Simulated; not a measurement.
Trial structure: [SnI3]−, start shape: pyramidal, angles summing to 284°.

```xyz
4

Sn     0.0000     0.0000     1.1592
I      2.4736     0.0000    -0.3864
I     -1.2368     2.1422    -0.3864
I     -1.2368    -2.1422    -0.3864
```
Charge -1, spin multiplicity 1.

The numbers are results of PBE-D3(BJ)/def2-TZVPD with def2 ECPs, restricted, not measurements.

After 4 energy evaluations the energy has fallen by 1.08 kcal/mol and the intended bonds are there, in a shape that is pyramidal, angles summing to 299°. The end point (C3v): minimum.

Final geometry:
Bond lengths (Å): Sn1–I2 2.888, Sn1–I3 2.888, Sn1–I4 2.888; angles (°): I2–Sn1–I3 99.7, I2–Sn1–I4 99.7, I3–Sn1–I4 99.7.

Bonds are judged by distance (1.2 times the sum of covalent radii, 1.32 for bridging hydrogen, 1.5 where pieces are held stiffly; atoms across a flat four-ring of two O, N, S or halogen bridges, and doubly bridged s-block atoms, are not joined).
